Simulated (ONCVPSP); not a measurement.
**BLYP ONCV dataset for gallium (Ga), scalar-relativistic all-electron reference.**

ONCVPSP 4.0.1 input, shortened (lines: element, Z, core and valence counts, functional; n l f; lmax; l rc ep ncon nbas qcut; lloc lpopt rc5 dvloc0; l nproj debl; icmod fcfact rcfact), BLYP, scalar-relativistic:

```
  Ga 31.00    6    2  -106131      upf
    1    0    2.00
    2    0    2.00
    2    1    6.00
    3    0    2.00
    3    1    6.00
    3    2   10.00
    4    0    2.00
    4    1    1.00
    2
    0    1.40    0.00    5    9    5.80
    1    2.65    0.00    4    9    3.10
    2    2.10    0.06    5    8    5.40
    4    3    0.90    0.00
    0    2    3.40
    1    3    3.10
    2    1    1.50
    2    0.40    0.80
```

All-electron outer shells of the reference configuration (BLYP, scalar-relativistic, ld1.x):

```csv
shell,level (eV),outermost node (bohr),outermost maximum (bohr)
3p,-98.64,0.24,0.56
3d,-19.04,–,0.53
4s,-8.91,0.81,1.87
4p,-2.51,0.87,2.53
```

Is a potential produced?

No. ONCVPSP 4.0.1 stopped with "optimize: ERROR ps0norm > uunorm, code will stop": the continuity conditions at rc already need more norm inside rc than the all-electron wave has, so norm conservation cannot be met. It happened in the s channel.

Run time: the ONCVPSP run behind this lasted 0.32 s of wall time on one thread (processor not recorded).
